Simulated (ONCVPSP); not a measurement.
Which change was made? (Am, ONCV)

ONCVPSP 4.0.1 input, shortened (lines: element, Z, core and valence counts, functional; n l f; lmax; l rc ep ncon nbas qcut; lloc lpopt rc5 dvloc0; l nproj debl; icmod fcfact rcfact), PBE, non-relativistic:

```
  Am 95.00   13    5        4      upf
    1    0    2.00
    2    0    2.00
    2    1    6.00
    3    0    2.00
    3    1    6.00
    3    2   10.00
    4    0    2.00
    4    1    6.00
    4    2   10.00
    4    3   14.00
    5    0    2.00
    5    1    6.00
    5    2   10.00
    5    3    7.00
    6    0    2.00
    6    1    6.00
    6    2    1.00
    7    0    1.00
    3
    0    3.05    0.00    4    7    3.50
    1    2.60    0.00    3    8    4.20
    2    3.30    0.00    3    7    4.80
    3    1.05    0.00    4    8   10.70
    4    5    0.85    0.00
    0    2    1.70
    1    3    3.90
    2    3    1.90
    3    2    3.60
    1    0.70    0.00
```

Cutoffs, loose and tight: the cutoffs (Ha) at which the residual kinetic energy of the hardest occupied pseudo-wave falls to 1 and 0.1 mHa per electron. They do not see the model core or the augmentation charge, which bear on the density cutoff. Test errors are all-electron minus pseudo excitation energies from the reference, over the configurations 5f7 6s2 6p6 6d0 7s2; 5f7 6s2 6p6 6d0 7s1; 5f7 6s2 6p6 6d0 7s0; 5f7 6s2 6p6 6d1 7s0; variants that change the core or the reference have their own tests.

The base gives: outcome: generated; cutoff, loose: 138 Ha; cutoff, tight: 237 Ha; bound ghosts: s, p, d; GHOST(+) flags above zero: p; largest test error (meV): -4.1.

Question: After one change the result is: outcome: failed: ERROR pspot: first pseudo wave function has node, program will stop. Which change was it?
A. f: qcut 6.9
B. f: qcut 13.3
C. f: qcut 10.2
D. f: qcut 9.2

Answer: A. The others give: f: qcut 13.3 → outcome: generated; cutoff, loose: 74 Ha; cutoff, tight: 84 Ha; bound ghosts: s, p, d; GHOST(+) flags above zero: p; largest test error (meV): -4.1 | f: qcut 10.2 → outcome: generated; cutoff, loose: 202 Ha; cutoff, tight: 245 Ha; bound ghosts: s, p, d, f; GHOST(+) flags above zero: p, f; largest test error (meV): -4.1 | f: qcut 9.2 → outcome: generated; cutoff, loose: 227 Ha; cutoff, tight: 260 Ha; bound ghosts: s, p, d; GHOST(+) flags above zero: p, f; largest test error (meV): -4.1.

Timing: 5 timed runs behind this (1 unconverged or failed) lasted 3 to 9.8 s of wall time each (median 9.7 s), on one thread (processor not recorded).
